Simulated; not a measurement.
**Which is lower?**

The two ends of one reaction step of C2H5BF2, singlet (PBE0-D4/def2-TZVP).

A:

```
10
angstrom
B -1.4390 0.3608 -1.0586
H -2.1064 -0.3754 -0.4025
F -0.8186 -0.0686 -2.1376
F -1.3827 1.6476 -0.7857
C 1.3375 0.1466 0.3717
C 0.5776 -0.6678 1.0891
H 1.8928 -0.2060 -0.4905
H 1.4311 1.1991 0.6156
H 0.4847 -1.7209 0.8460
H 0.0229 -0.3155 1.9522
```

B:

B1  (-0.432, 0.836, -1.085)
H2  (-0.894, -1.315, 0.781)
F3  (-0.022, 1.431, -2.194)
F4  (-1.703, 1.020, -0.767)
C5  (0.538, -0.023, -0.219)
C6  (-0.066, -0.650, 1.031)
H7  (0.967, -0.791, -0.875)
H8  (1.396, 0.613, 0.037)
H9  (0.674, -1.233, 1.582)
H10  (-0.458, 0.112, 1.708)
(Å)

Program: an electronic-structure code. Basis: def2-TZVPP. Cores are frozen in the correlated methods. B3LYP uses VWN-RPA correlation.

Q: Which structure is lower at CCSD(T), and by how much? (An estimate is asked for; the value comes from the calculation.)

A: The calculation gives: B, by 33.40 kcal/mol (electronic energy, against the other). By their contacts, A is a complex of BHF₂ ([F][BH][F]) + C₂H₄ (C=C) and B is C₂H₅BF₂ ([CH3][CH2][B]([F])[F]).

All methods give the same order:

| method | E(B) − E(A) (kcal/mol) |
| --- | --- |
| SPW92 | -43.52 |
| PBE-D4 | -35.71 |
| BLYP-D4 | -29.42 |
| r2SCAN-D4 | -36.49 |
| B97M-V | -36.37 |
| PBE0-D4 | -38.37 |
| B3LYP-D4 | -32.28 |
| r2SCAN0-D4 | -38.40 |
| BHLYP-D4 | -34.59 |
| CAM-B3LYP-D4 | -34.87 |
| wB97X-V | -36.86 |
| wB97M-V | -35.14 |
| B2PLYP | -32.96 |
| PBE-QIDH | -39.09 |
| RPA on PBE | -31.86 |
| HF | -30.56 |
| MP2 | -35.31 |
| CCSD | -33.84 |
| CCSD(T) | -33.40 |

T1 diagnostic: at most 0.013.

Labels in which every atom is bracketed show which atoms are joined, not bond orders.

For scale, one of the runs: CCSD(T)/def2-TZVPP, 225 basis functions (an equivalent command: `dft run in.yaml --threads 4`). The run took 96 s on 4 CPU threads (shared host), with 4 GiB of host memory at its peak.
